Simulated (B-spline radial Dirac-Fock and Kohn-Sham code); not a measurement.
## Magnetic form factor of the 3d shell of Rn⁶⁷⁺

System: Rn⁶⁷⁺, configuration [Ar] 3d1.

Input of the calculation (task.json; shells as n, l, electrons):

```json
{"items": [{
  "Z": 86,
  "q": 67,
  "cfg": [[1, 0, 2], [2, 0, 2], [2, 1, 6], [3, 0, 2], [3, 1, 6], [3, 2, 1]],
  "A": 222,
  "rrms": 5.6915,
  "do": ["scatter"],
  "s": [0.0, 0.05, 0.1, 0.15, 0.2, 0.25, 0.3, 0.35, 0.4, 0.45, 0.5, 0.6, 0.7, 0.8, 0.9, 1.0, 1.1, 1.2, 1.4, 1.6, 1.8, 2.0, 2.5, 3.0, 3.5, 4.0, 5.0, 6.0],
  "pz": [0, 0.1, 0.14, 0.18, 0.25, 0.33, 0.45, 0.61, 0.82, 1.1, 1.5, 2.0, 2.7, 3.7, 5.0, 6.7, 9.1, 12.0, 17.0, 22.0, 30.0],
  "hv_scatter": [1000, 2000, 5000, 10000, 17479.3, 30000, 50000, 1000000]
}]}
```

Launch: `python xray_run.py task.json out`

Method: configuration-average Dirac-Fock orbitals. Computed with an atomic code on a B-spline grid. ⟨j_K⟩ is the integral of the 3d radial density with the spherical Bessel function j_K(4πsr), s = sin θ/λ.

```tsv
s (Å⁻¹)	⟨j0⟩	⟨j2⟩	⟨j4⟩
0	1.0000	0.0000	0.0000
0.05	0.9996	0.0002	0.0000
0.1	0.9984	0.0006	0.0000
0.15	0.9964	0.0014	0.0000
0.2	0.9936	0.0026	0.0000
0.25	0.9900	0.0040	0.0000
0.3	0.9857	0.0057	0.0000
0.35	0.9805	0.0078	0.0000
0.4	0.9746	0.0101	0.0000
0.45	0.9680	0.0127	0.0001
0.5	0.9606	0.0156	0.0001
0.6	0.9438	0.0222	0.0002
0.7	0.9243	0.0298	0.0004
0.8	0.9023	0.0382	0.0006
0.9	0.8780	0.0475	0.0010
1	0.8516	0.0574	0.0015
1.1	0.8233	0.0678	0.0021
1.2	0.7934	0.0786	0.0029
1.4	0.7296	0.1010	0.0051
1.6	0.6621	0.1236	0.0081
```

Radial moments of the shell: ⟨r²⟩ = 0.02179, ⟨r⁴⟩ = 0.0007881, ⟨r⁶⟩ = 4.270e-05 in powers of bohr.
